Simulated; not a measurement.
Cu(CNMe)Cl (C₂H₃ClCuN). The state is a singlet with charge 0. Geometry r2SCAN-D4/def2-SVP.

```xyz
8

Cu    1.685   -2.051   -0.133
C     0.553   -0.673   -0.043
N    -0.192    0.234    0.015
C    -1.085    1.320    0.086
H    -2.075    1.018   -0.288
H    -0.712    2.155   -0.527
H    -1.184    1.659    1.128
Cl    3.010   -3.663   -0.238
```

The 6-31G sets use Cartesian d functions. B3LYP takes the VWN-RPA correlation.

(1) Estimate the orbital energies around the gap (eV) with PBE-D4/def2-TZVP, B3LYP-D4/6-31G, PBE0-D4/def2-TZVP, PBE0-D4/def2-TZVPD, CAM-B3LYP-D4/def2-TZVP.

## Answers

(1) 
```csv
orbital,PBE-D4/def2-TZVP,B3LYP-D4/6-31G,PBE0-D4/def2-TZVP,PBE0-D4/def2-TZVPD,CAM-B3LYP-D4/def2-TZVP
HOMO−5,-7.34,-7.95,-9.00,-9.08,-10.39
HOMO−4,-6.52,-6.73,-8.60,-8.64,-10.11
HOMO−3,-6.52,-6.73,-8.60,-8.64,-10.11
HOMO−2,-6.09,-6.68,-7.43,-7.50,-8.86
HOMO−1,-5.75,-6.49,-6.97,-7.07,-8.29
HOMO,-5.75,-6.49,-6.97,-7.07,-8.29
LUMO,-2.14,-1.25,-1.25,-1.38,-0.16
LUMO+1,-2.14,-1.25,-1.25,-1.38,-0.16
LUMO+2,-0.44,0.83,0.27,-0.53,0.96
LUMO+3,0.26,1.33,1.08,0.62,1.82
LUMO+4,1.12,1.57,1.96,1.01,2.78
LUMO+5,1.45,1.57,2.31,1.26,3.12
```

Wall-clock times with 8 atoms in the input: B3LYP-D4/6-31G single point, 1.1 s; PBE-D4/def2-TZVP single point, 2.5 s; PBE0-D4/def2-TZVP single point, 3.1 s; CAM-B3LYP-D4/def2-TZVP single point, 3.4 s; PBE0-D4/def2-TZVPD single point, 4 s. They ran on 4 threads of Arm Neoverse V1. This isn't a like-for-like benchmark. The hosts were shared, and the program was a development build.
